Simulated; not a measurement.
The numbers below are computed, except where a source is named.
Species: Pu29+. Configuration: [Kr] 4d10 4f14 5s2 5p3. Level of theory: non-relativistic Kohn-Sham, LB94 model potential, spin-polarised, spherical densities, point nucleus; open shells are filled with parallel spins first (spin-orbit coupling, left out, can overturn this in heavy ions); relativity is left out, which matters for an element this heavy (a radial shooting solver on a logarithmic mesh with Libxc functionals).

Radial electron density D(r) = 4 pi r^2 rho(r):

```
   r/bohr * D(r) (the largest magnitude, 174, reaches the edge; | marks zero)
0.0006953 |*
0.0009054 | *
  0.00117 |  *
 0.001523 |   *
 0.001983 |     *
 0.002582 |         *
 0.003362 |             *
 0.004378 |                   *
 0.005656 |                         *
 0.007364 |                                *
 0.009589 |                                    *
  0.01249 |                                      *
  0.01626 |                                    *
  0.02117 |                                   *
  0.02735 |                                      *
  0.03561 |                                               *
  0.04637 |                                                      *
  0.06038 |                                                    *
  0.07862 |                                              *
   0.1024 |                                                 *
   0.1322 |                                                    *
   0.1722 |                                         *
   0.2242 |                                  *
    0.292 |                                      *
   0.3802 |                             *
   0.4911 |             *
   0.6395 |     *
   0.8327 | *
    1.084 *
    1.412 *
    1.838 *
```

D(r) has 4 maxima, at r = 0.0121, 0.0494, 0.125, 0.294 bohr, and minima at 0.0205, 0.0818, 0.221 bohr, inside which lie 1.91, 11.38, 31.39 electrons.

Timing: the calculation behind this took 0.41 s on one thread (processor not recorded).
